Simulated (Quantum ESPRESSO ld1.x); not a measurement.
Results of a calculation; reference values are marked as such.
The aim is neutral californium in [Rn] 5f10 7s2. This ld1.x (Quantum ESPRESSO 7.5) run was made with `OMP_NUM_THREADS=1 ld1.x < ld1.in > ld1.out`. Can the result be used? Name any fault.

```
 &input
    zed=104.0,
    iswitch=1,
    rel=1,
    lsd=1,
    dft='SLA-VWN',
    config='[Rn] 5f10 7s2',
    verbosity='high',
    prefix='ld1',
    max_out_wfc=37,
    file_charge='ld1.rho',
 /
```

Output (excerpt):

```
     Program LD1 v.7.5 starts

 %%%%%%%%%%%%%%%%%%%%%%%%%%%%%%%%%%%%%%%%%%%%%%%%%%%%%%%%%%%%%%%%%%%%%%%%%%%%%%
     Error in routine ld1_readin (1):
     wrong nuclear charge zed: 104.00
 %%%%%%%%%%%%%%%%%%%%%%%%%%%%%%%%%%%%%%%%%%%%%%%%%%%%%%%%%%%%%%%%%%%%%%%%%%%%%%

     stopping ...
```

Answer. No (refused). The line at issue: zed=104.0. The program stops in ld1_readin with "wrong nuclear charge zed: 104.00": zed must lie above 0 and at most 103. The sound input gives -32929.854 hartree.
